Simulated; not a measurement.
The input (input.yaml):

```yaml
crystal:
  periodic: [false, false, false]
  atoms:
    - { symbol: F, position_ang: [1.694171, -0.966069, 0.030895] }
    - { symbol: B, position_ang: [0.397957, -0.773456, 0.19239] }
    - { symbol: Cl, position_ang: [-0.557549, -2.106839, 0.829934] }
    - { symbol: C, position_ang: [-0.318727, 0.575044, -0.15353] }
    - { symbol: Cl, position_ang: [0.775655, 1.829657, -0.796019] }
    - { symbol: H, position_ang: [-0.815312, 0.975956, 0.744377] }
    - { symbol: H, position_ang: [-1.114996, 0.397708, -0.893746] }
basis:
  gaussian: { orbitals: cc-pVDZ }
hamiltonian:
  xc: pbe0
  dispersion: d4
neb:
  order_check: false
  images: 7
  f_tol: 0.2
  max_iterations: 60
  final_atoms:
    - { symbol: F, position_ang: [-0.78271825, -1.68383922, 0.6577671] }
    - { symbol: B, position_ang: [0.16586003, -0.8421434, 0.25266172] }
    - { symbol: Cl, position_ang: [1.81330496, -1.41974335, 0.2369745] }
    - { symbol: C, position_ang: [-0.29033692, 0.59764167, -0.17134757] }
    - { symbol: Cl, position_ang: [0.99891459, 1.68920611, -0.73087084] }
    - { symbol: H, position_ang: [-0.80034707, 1.07607815, 0.6809801] }
    - { symbol: H, position_ang: [-1.04347835, 0.51480103, -0.971864] }
  initial_path:
    images:
      - { positions_ang: [[1.694171, -0.966069, 0.030895], [0.397957, -0.773456, 0.19239], [-0.557549, -2.106839, 0.829934], [-0.318727, 0.575044, -0.15353], [0.775655, 1.829657, -0.796019], [-0.815312, 0.975956, 0.744377], [-1.114996, 0.397708, -0.893746]] }
      - { positions_ang: [[1.57027617, -0.94900246, 0.39723675], [0.38013189, -0.76860864, 0.21587104], [-0.42615739, -2.14328894, 0.43528678], [-0.30066301, 0.59580304, -0.13404484], [0.62744725, 1.66497872, -1.01838992], [-0.60478901, 1.0872007, 0.73294061], [-1.18504691, 0.44491859, -0.67459942]] }
      - { positions_ang: [[1.44638133, -0.93193592, 0.7635785], [0.36230678, -0.76376129, 0.23935208], [-0.29476578, -2.17973889, 0.04063956], [-0.28259901, 0.61656208, -0.11455969], [0.4792395, 1.50030044, -1.24076085], [-0.39426601, 1.19844541, 0.72150423], [-1.25509781, 0.49212917, -0.45545283]] }
      - { positions_ang: [[1.3224865, -0.91486939, 1.12992026], [0.34448166, -0.75891393, 0.26283312], [-0.16337417, -2.21618883, -0.35400766], [-0.26453502, 0.63732112, -0.09507453], [0.33103175, 1.33562215, -1.46313177], [-0.18374302, 1.30969011, 0.71006784], [-1.32514872, 0.53933976, -0.23630625]] }
      - { positions_ang: [[1.19859167, -0.89780285, 1.49626201], [0.32665655, -0.75406657, 0.28631416], [-0.03198255, -2.25263877, -0.74865488], [-0.24647103, 0.65808016, -0.07558937], [0.182824, 1.17094387, -1.6855027], [0.02677998, 1.42093482, 0.69863145], [-1.39519962, 0.58655034, -0.01715966]] }
      - { positions_ang: [[0.70326419, -1.09431194, 1.28663828], [0.28645742, -0.77608578, 0.27790105], [0.42933933, -2.04441491, -0.50224754], [-0.2574375, 0.64297054, -0.09952892], [0.38684665, 1.30050943, -1.44684473], [-0.18000178, 1.33472065, 0.69421862], [-1.3072693, 0.56861301, -0.25583575]] }
      - { positions_ang: [[0.20793671, -1.29082104, 1.07701455], [0.24625829, -0.79810499, 0.26948794], [0.89066121, -1.83619106, -0.25584019], [-0.26840397, 0.62786092, -0.12346847], [0.5908693, 1.43007499, -1.20818677], [-0.38678355, 1.24850649, 0.68980578], [-1.21933898, 0.55067569, -0.49451183]] }
      - { positions_ang: [[-0.28739077, -1.48733013, 0.86739083], [0.20605916, -0.8201242, 0.26107483], [1.35198308, -1.6279672, -0.00943284], [-0.27937045, 0.6127513, -0.14740802], [0.79489194, 1.55964055, -0.96952881], [-0.59356531, 1.16229232, 0.68539294], [-1.13140866, 0.53273836, -0.73318792]] }
      - { positions_ang: [[-0.78271825, -1.68383922, 0.6577671], [0.16586003, -0.8421434, 0.25266172], [1.81330496, -1.41974335, 0.2369745], [-0.29033692, 0.59764167, -0.17134757], [0.99891459, 1.68920611, -0.73087084], [-0.80034707, 1.07607815, 0.6809801], [-1.04347835, 0.51480103, -0.971864]] }
```

Run as:

```bash
$ dft run input.yaml --threads 1 --pin off --max-ram 2048MiB --backend cpu --events-out ev --progress --plain --runs-dir out
```

Hardware: 1 thread of AMD EPYC 7R13 Processor (Zen 3), with other jobs on the host.

**Question.** Roughly how long does this run take, and how much memory?

**Answer.** 3.2 min, with a peak of 0.21 GiB, for 9 band iterations.
